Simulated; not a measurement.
Correlation energies from several functionals, in hartree. Species: Mg [Ne] 3s2; Ag+ [Kr] 4d10; Zn [Ar] 3d10 4s2; Ra [Rn] 7s2. Calculated with a radial shooting solver on a logarithmic mesh with Libxc functionals: non-relativistic Kohn-Sham, exchange-only B88, spin-polarised, spherical densities, point nucleus. Every spin shell is full or empty, so the densities are truly spherical. Functionals are evaluated on that one density, not self-consistently.

functional        Mg      Ag+       Zn       Ra
PW92        -0.88675  -4.4092  -2.6512  -9.1803
PZ          -0.88416  -4.4069  -2.6472  -9.1915
Wigner      -0.60421  -2.4682  -1.5839  -4.7320
PBE         -0.40781  -2.4540  -1.3991  -5.4244
LYP         -0.46019  -2.3437  -1.4293  -4.7543
P86         -0.46224  -2.7759  -1.5937  -6.1061
PW91        -0.44741  -2.6510  -1.5193  -5.8169
AM05        -0.79719  -4.1042  -2.4398  -8.6598
OP (B88)    -0.44311  -2.2801  -1.3741  -4.6588
TPSS        -0.41241  -2.4558  -1.4035  -5.4228
revTPSS     -0.42583  -2.4852  -1.4278  -5.4709
SCAN        -0.41015  -2.4487  -1.4240  -5.4660
B95         -0.46808  -2.9787  -1.6741  -6.7556
Tao-Mo      -0.36761  -2.3689  -1.3343  -5.3055

Timing: 4 timed runs behind this took 0.19 to 0.43 s of wall time each, on one thread (processor not recorded).
